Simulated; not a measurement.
Values are calculated unless marked as measured or tabulated.
Db2+, configuration [Rn] 5f14 6d2 7s1 (the NIST ground configuration). Code: a radial shooting solver on a logarithmic mesh with Libxc functionals. Model: scalar-relativistic Kohn-Sham, PBE, spin-polarised, spherical densities, point nucleus; open shells are filled with parallel spins first (spin-orbit coupling, left out, can overturn this in heavy ions).

Radial electron density D(r) = 4 pi r^2 rho(r):

```
   r/bohr * D(r) (the largest magnitude, 214, reaches the edge; | marks zero)
0.0008922 |          *
 0.001039 |            *
 0.001219 |              *
 0.001419 |                *
 0.001665 |                   *
 0.001939 |                      *
 0.002257 |                         *
 0.002648 |                             *
 0.003083 |                                *
 0.003618 |                                   *
 0.004212 |                                     *
 0.004943 |                                       *
 0.005754 |                                        *
 0.006753 |                                        *
 0.007861 |                                       *
 0.009152 |                                      *
  0.01074 |                                    *
   0.0125 |                                  *
  0.01467 |                                  *
  0.01708 |                                    *
  0.02004 |                                        *
  0.02334 |                                             *
  0.02738 |                                                   *
  0.03188 |                                                      *
  0.03711 |                                                      *
  0.04355 |                                                   *
   0.0507 |                                              *
   0.0595 |                                           *
  0.06927 |                                            *
  0.08129 |                                                 *
  0.09463 |                                                     *
    0.111 |                                                    *
   0.1293 |                                             *
   0.1505 |                                     *
   0.1766 |                                   *
   0.2056 |                                      *
   0.2413 |                                         *
   0.2809 |                                    *
   0.3296 |                          *
   0.3837 |                  *
   0.4503 |               *
   0.5243 |               *
   0.6103 |              *
   0.7162 |            *
   0.8338 |         *
   0.9785 |      *
    1.139 |    *
    1.337 |   *
    1.556 | *
    1.826 |*
    2.126 |*
    2.475 *
    2.904 *
    3.381 *
    3.968 *
    4.619 *
    5.421 *
    6.311 *
    7.405 *
```

D(r) has 5 maxima, at r = 0.00628, 0.0345, 0.0993, 0.236, 0.546 bohr, and minima at 0.0138, 0.0614, 0.171, 0.465 bohr, inside which lie 1.79, 10.66, 30.33, 63.04 electrons.

Run time: the run behind this took 0.39 s on one thread (processor not recorded).
